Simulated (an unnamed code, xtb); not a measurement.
C5H4OS: which of two isomers lies lower

We compare I, `O=c1ccccs1`, a singlet, with II, `O=Cc1ccsc1`, a singlet. Both are isolated molecules in the gas phase, relaxed with B3LYP-D3(BJ)/def2-SVP; each stands in its lowest conformer found.

Energies in hartree; the thermal terms are from GFN2-xTB frequencies at re-optimised GFN2-xTB minima (ideal gas, soft modes damped towards free rotors, one conformer each, 298.15 K, 1 atm) and include the zero-point energy:

```
                              I           II
E, CCSD(T)/def2-SVP  −664.741431  −664.744799
    E, MP2/def2-SVP  −664.659385  −664.665960
  E, MP2/def2-TZVPP  −665.331367  −665.337643
  zero-point energy     0.074294     0.073515
       H(298 K) − E     0.081293     0.080690
       G(298 K) − E     0.044035     0.042885
```

Question: Correct the CCSD(T) difference for the basis set by the MP2 change, then work out ΔE, ΔE₀, ΔH and ΔG for I → II in kcal/mol (1 Eh = 627.51 kcal/mol) and the equilibrium ratio [II]/[I].

Answer: 1. Differences II − I: CCSD(T) −0.003368, MP2 in the small set −0.006575, MP2 in the large set −0.006276 Eh.
2. ΔE = −0.003368 + (−0.006276 − (−0.006575)) = −0.003069 Eh = −1.93 kcal/mol.
3. ΔE₀ = ΔE + ΔZPE = −0.003069 + (−0.000779) Eh = −2.41 kcal/mol.
4. ΔH = ΔE + (−0.000603) Eh = −2.30 kcal/mol.
5. ΔG = ΔE + (−0.001150) Eh = −2.65 kcal/mol, so ΔS = (ΔH − ΔG)/T = +4.8 J/(mol K).
6. kT = 0.9442 mEh, so K = [II]/[I] = exp(−ΔG/kT) = exp(+4.47) ≈ 87.

Structure II is favoured at this temperature. An error of 1 kcal/mol in ΔG would change K by a factor of 5.4. GFN2-xTB, r2SCAN-D4/def2-SVP, B3LYP-D3(BJ)/def2-SVP gave ΔE the other sign. Mirror images and further conformers aren't counted.

As drawn, II has 3 C∷C, 2 C∷S in place of 1 C–C, 2 C=C, 2 C–S (∷ is an aromatic bond). Structure I has a 6-membered ring, II a 5-membered ring (with an aromatic ring).

Other levels gave ΔE = +4.7 (GFN2-xTB); −6.2 (HF/STO-3G, GFN2-xTB geometries); +3.4 (r2SCAN-D4/def2-SVP, GFN2-xTB geometries); +3.1 (B3LYP-D3(BJ)/def2-SVP); −2.5 (HF/def2-SVP); −4.1 (MP2/def2-SVP); −2.1 (CCSD(T)/def2-SVP) kcal/mol. The correlated steps freeze 11 core orbitals. Programs: unnamed code, xtb 6.7.1.

Wall times with 11 atoms in the input: unnamed code (10 runs), 0.33 to 23 s each. They ran on 2 threads of Intel Xeon at 2.7 GHz. The hosts were shared, and the unnamed code was a development build.
